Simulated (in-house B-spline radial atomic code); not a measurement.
**The rutherfordium ion Rf³⁺: [Rn] 5f14 10g1 (an excited or competing configuration)**

Computed with a radial B-spline atomic code at the basis-set limit: Dirac-Hartree-Fock, average of configuration, Fermi nucleus of rms radius 5.95324 fm.

Effective charges: Z_r = [3n² - l(l+1)]/(2<r>) from the radius, Z_e = n√(-2ε) from the energy, and Slater's rules. Values are occupation-weighted means over j. An effective charge above Z reflects the relativistic contraction of the inner shells.

| shell | electrons | ε (eV) | <r> (bohr) | Z_r | Z_e | Slater |
| --- | --- | --- | --- | --- | --- | --- |
| 1s | 2 | -158110 | 0.01124 | 133.40 | 107.80 | 103.70 |
| 2s | 2 | -31265 | 0.04624 | 129.76 | 95.87 | 99.85 |
| 2p | 6 | -25473 | 0.04466 | 111.95 | 86.54 | 99.85 |
| 3s | 2 | -8316.5 | 0.1213 | 111.28 | 74.17 | 92.75 |
| 3p | 6 | -6708 | 0.1273 | 98.20 | 66.61 | 92.75 |
| 3d | 10 | -5239 | 0.1188 | 88.37 | 58.87 | 82.85 |
| 4s | 2 | -2345.3 | 0.2612 | 91.90 | 52.52 | 76.25 |
| 4p | 6 | -1807.6 | 0.2837 | 81.07 | 46.11 | 76.25 |
| 4d | 10 | -1258.7 | 0.2963 | 70.88 | 38.47 | 64.85 |
| 4f | 14 | -766.8 | 0.2849 | 63.18 | 30.03 | 53.45 |
| 5s | 2 | -603.04 | 0.5299 | 70.77 | 33.29 | 46.35 |
| 5p | 6 | -424.45 | 0.5973 | 61.10 | 27.93 | 46.35 |
| 5d | 10 | -232.22 | 0.6936 | 49.74 | 20.66 | 32.85 |
| 6s | 2 | -128.04 | 1.153 | 46.83 | 18.41 | 14.35 |
| 6p | 6 | -80.321 | 1.409 | 37.62 | 14.58 | 14.35 |
| 5f | 14 | -64.701 | 0.9243 | 34.08 | 10.90 | 21.45 |
| 10g | 1 | -2.1828 | 34.88 | 4.01 | 4.01 | - |

The least bound orbital is 10g7/2 at -2.183 eV, and it is also the most diffuse (<r> = 34.88 bohr).

Spin-orbit splittings of the orbital energies (j = l + 1/2 above j = l - 1/2 when positive): 2p 7198 eV, 3p 1725 eV, 3d 318.3 eV, 4p 481.4 eV, 4d 83.74 eV, 4f 23.52 eV, 5p 127.5 eV, 5d 19.2 eV, 6p 23.39 eV, 5f 3.209 eV, 10g -0.0005326 eV.

For the 1s electron the small component carries 17.1 % of the norm, the zero-frequency Breit interaction raises the level by 793.9 eV, self-energy by 590.1 eV, and vacuum polarisation lowers it by 179.7 eV.

The calculation behind this needed 7.1 s (wall time) on one thread (processor not recorded).
